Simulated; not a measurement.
`N#CB(F)Cl` and `FB(Cl)CCl` differ in one atom or group.

PBE0-D4/def2-TZVP geometries, multiplicity 1. Each molecule was computed in one conformer, which needn't be the lowest.

```json
{"property": "size of the dipole moment (B3LYP/def2-TZVPP) / D", "`N#CB(F)Cl`": "2.21"}
{"property": "size of the dipole moment (ωB97M-V/def2-TZVPP) / D", "`N#CB(F)Cl`": "2.22"}
{"property": "HOMO energy (ωB97M-V/def2-TZVPP) / eV", "`N#CB(F)Cl`": "-12.44"}
{"property": "LUMO energy (PBE/def2-TZVPP) / eV", "`N#CB(F)Cl`": "-3.63"}
{"property": "size of the dipole moment (PBE/def2-TZVPP) / D", "`N#CB(F)Cl`": "2.22"}
{"property": "HOMO energy (PBE/def2-TZVPP) / eV", "`N#CB(F)Cl`": "-8.68"}
```

(1) What does the change do to each property? (Best estimate.)

## Answers

(1) The calculation gave: 
| property | `FB(Cl)CCl` | shift |
| --- | --- | --- |
| size of the dipole moment (B3LYP/def2-TZVPP) / D | 1.78 | -0.43 |
| size of the dipole moment (ωB97M-V/def2-TZVPP) / D | 1.79 | -0.43 |
| HOMO energy (ωB97M-V/def2-TZVPP) / eV | -10.90 | 1.54 |
| LUMO energy (PBE/def2-TZVPP) / eV | -2.34 | 1.29 |
| size of the dipole moment (PBE/def2-TZVPP) / D | 1.68 | -0.54 |
| HOMO energy (PBE/def2-TZVPP) / eV | -7.22 | 1.46 |

With PBE0 the HOMO rises by 1.51 eV and the LUMO rises by 1.36 eV, so the gap narrows by about 0.15 eV. PBE moves the HOMO by 1.46 eV and ωB97M-V by 1.54 eV. The zero-point energy changes by 53.5 kJ/mol with +6 modes. Dipoles are sizes alone; their direction can turn.

B3LYP here is the variant with VWN-RPA as its local correlation; programs differ in this.

Positive LUMOs are unbound, so they and the gaps depend on the basis.

Wall-clock times of runs on species here (5 to 7 atoms): PBE0-D4/def2-TZVPP single point (2 runs), 1.9 to 8.1 s each; B97M-V/def2-TZVPP single point (2 runs), 4.9 to 13 s each; wB97M-V/def2-TZVPP single point (2 runs), 6.5 to 18 s each; PBE0-D4/def2-TZVP relaxation (2 runs), 22 to 40 s each; PBE0-D4/def2-TZVP vibrational analysis (2 runs), 48 s to 2.5 min each. They ran on 2 threads of AMD EPYC 7R13 or Arm Neoverse V1. The hosts were shared, so the times are rough. The program was a development build.
